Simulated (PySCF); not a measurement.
**MLi cations for M along the halogens**

PBE0 with double-zeta basis sets in PySCF, for the lowest determinant that a PBE0 search found; no spin–orbit coupling. De refers to high-spin ground-configuration atoms (the charge goes to the atom of lower measured ionisation energy or higher electron affinity, which is not always the lowest computed limit). A positive dipole points towards Li; it is taken about the centre of mass and depends on that origin.

| M | basis | charged atom | state (unpaired electrons) | Re (Å) | ωe (cm⁻¹) | De (eV) | μ (D) |
| --- | --- | --- | --- | --- | --- | --- | --- |
| F | cc-pVDZ | Li+ | doublet (π ↑) | 2.092 | 289 | 0.46 | 6.84 |
| Br | jorge-DZP-DKH | Li+ | doublet (π ↑) | 2.673 | 273 | 0.59 | 10.12 |
| I | x2c-SVPall | Li+ | doublet (π ↑) | 2.726 | 284 | 0.73 | 9.72 |
| At | cc-pVDZ/cc-pVDZ-PP | Li+ | doublet (π ↑) | 2.830 | 283 | n/a | 9.85 |

The shortest bond is that of LiF⁺ (2.092 Å), the longest that of LiAt⁺ (2.830 Å).

The rows differ in basis set, which adds steps of its own.

Down a group the atoms grow and get heavier, so bonds lengthen and wavenumbers fall; the exceptions here are the higher wavenumber at I.

Weak bonds: LiF⁺. Basis-set superposition, not corrected here, can be much of De in a small basis, most of all at correlated wavefunction levels. These are scalar-relativistic numbers at best; spin–orbit coupling would shift them, the dissociation energy most. For an ion De counts to the pair picked by the measured ionisation energies or electron affinities, which need not be the lowest pair at this level. States were picked by a PBE0 search and need not be the measured ground states.
